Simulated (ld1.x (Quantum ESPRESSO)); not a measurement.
## Scattering properties, ultrasoft potential for gallium

* Element: Ga
* Generator: ld1.x (Quantum ESPRESSO) 7.5
* Type: ultrasoft
* Functional: PBE
* Relativity: scalar-relativistic
* Frozen core: [Ne]
* Valence charge: 21
* Reference configuration: 3s2 3p6 3d10 4s1 4p0 (charge +2)
* Partial waves: 3s (bound): rcut 1.00, rcutus 1.25 bohr; 4s (bound): rcut 1.00, rcutus 1.25 bohr; 3p (bound): rc 0.95 bohr; 4p (bound, empty): rc 0.95 bohr; 3d (bound): rcut 0.85, rcutus 0.95 bohr; 3d channel at -2.35 Ry: rcut 0.85, rcutus 0.95 bohr
* Local potential: all-electron potential smoothed inside 0.85 bohr (lloc = -1)
* Core correction: a·sin(br)/r model core, default radius (core density twice the valence density)
* Augmentation charge: built from norm-conserving waves at rcut, not smoothed further

The phase is arctan(r·u′/u) with u = r·R(r), unwrapped; energies in Ry, scanned from -14 to 5 Ry. A pole is an energy at which the radial function vanishes at the test radius. The pseudo phase is shifted by a multiple of π to meet the all-electron one at the reference energy, and phase errors are pseudo minus all-electron; the curves can meet again beyond the range given. Levels narrower than the energy grid can be missing from the lists of poles.

For each channel, where are the poles, and over which energies does the pseudopotential scatter like the atom?

```json
{"channel": "s", "radius (bohr)": "1.35", "reference energy (Ry)": "-1.92", "poles, all-electron": "-11.92", "poles, pseudo": "-12.03", "unbroken range about the reference energy with phases within 0.05 rad": "not even at the reference energy", "phase error 1 Ry above the reference energy (rad)": "+0.410"}
{"channel": "p", "radius (bohr)": "1.35", "reference energy (Ry)": "-1.30", "poles, all-electron": "-8.12", "poles, pseudo": "-8.21", "unbroken range about the reference energy with phases within 0.05 rad": "not even at the reference energy", "phase error 1 Ry above the reference energy (rad)": "+0.145"}
{"channel": "d", "radius (bohr)": "1.35", "reference energy (Ry)": "-2.89", "poles, all-electron": "-1.81", "poles, pseudo": "-1.94", "unbroken range about the reference energy with phases within 0.05 rad": "not even at the reference energy", "phase error 1 Ry above the reference energy (rad)": "-0.027"}
```

A Bessel basis up to 400 Ry misses an occupied level by 0.10 Ry, so cutoffs and ghosts were not judged. Its overlap operator is not positive definite in a basis up to 400 Ry (lowest eigenvalue s -0.06), so the file is unfit for use: the generalised eigenproblem breaks down once the basis is large enough, and its test numbers describe a broken file. The potential misses its own reference levels by up to 3.3 eV, so it is not fit for use.

Phases in the s channel:

```json
{"E (Ry)": "-14.00", "all-electron": "1.198", "pseudo": "1.209"}
{"E (Ry)": "-13.04", "all-electron": "0.727", "pseudo": "0.520"}
{"E (Ry)": "-12.08", "all-electron": "-1.518", "pseudo": "-1.556"}
{"E (Ry)": "-11.12", "all-electron": "-1.694", "pseudo": "-1.687"}
{"E (Ry)": "-10.16", "all-electron": "-1.752", "pseudo": "-1.732"}
{"E (Ry)": "-9.20", "all-electron": "-1.788", "pseudo": "-1.760"}
{"E (Ry)": "-8.24", "all-electron": "-1.818", "pseudo": "-1.781"}
{"E (Ry)": "-7.28", "all-electron": "-1.849", "pseudo": "-1.800"}
{"E (Ry)": "-6.32", "all-electron": "-1.882", "pseudo": "-1.819"}
{"E (Ry)": "-5.36", "all-electron": "-1.921", "pseudo": "-1.839"}
{"E (Ry)": "-4.40", "all-electron": "-1.970", "pseudo": "-1.862"}
{"E (Ry)": "-3.44", "all-electron": "-2.035", "pseudo": "-1.887"}
{"E (Ry)": "-2.48", "all-electron": "-2.127", "pseudo": "-1.917"}
{"E (Ry)": "-1.52", "all-electron": "-2.265", "pseudo": "-1.955"}
{"E (Ry)": "-0.56", "all-electron": "-2.491", "pseudo": "-2.003"}
{"E (Ry)": "0.40", "all-electron": "-2.866", "pseudo": "-2.068"}
{"E (Ry)": "1.36", "all-electron": "-3.383", "pseudo": "-2.161"}
{"E (Ry)": "2.32", "all-electron": "-3.840", "pseudo": "-2.305"}
{"E (Ry)": "3.28", "all-electron": "-4.130", "pseudo": "-2.550"}
{"E (Ry)": "4.24", "all-electron": "-4.304", "pseudo": "-2.984"}
```

Timing: the run behind this needed 2.2 s on one thread (processor not recorded).
